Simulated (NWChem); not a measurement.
AlNH₄F₂; SMILES of its parts N.[F][AlH][F]

```xyz
8

Al    -0.2957    -0.0036     0.4464
H     -0.3426     0.3054     1.9985
F     -0.8084     1.1932    -0.6182
F     -0.6075    -1.5766    -0.0607
N      1.6651     0.0286    -0.1000
H      1.8966    -0.8812    -0.5040
H      2.3314     0.2268     0.6471
H      1.7796     0.7360    -0.8287
```
Atoms are numbered in this order, from 1.

Level: PBE0/def2-SVP (NWChem), optimised geometry, unscaled harmonic frequencies. 

**Question.** List the harmonic frequencies with IR intensities, and the thermochemistry.

**Answer.** 
```tsv
frequency (cm⁻¹)	IR intensity (km/mol)
111	0.1
136	6.6
197	26.3
255	17.6
451	3.8
577	181.2
583	1.6
682	98.5
698	106.1
774	152.5
904	223.9
1204	216.8
1612	27.7
1625	27.1
1962	195.1
3489	24.7
3616	77.3
3628	66.6
```

```
Property                                                                            Value
-----------------------------------------------------------------------  ----------------
zero-point energy                                                           32.2 kcal/mol
thermal correction to the enthalpy at 298.15 K (with zero-point energy)     36.7 kcal/mol
heat capacity Cv                                                         20.1 cal/(mol K)
entropy at 298.15 K and 1 atm (symmetry number 1)                        77.5 cal/(mol K)
dipole moment                                                                      6.04 D
```

Rigid rotor and harmonic oscillator.
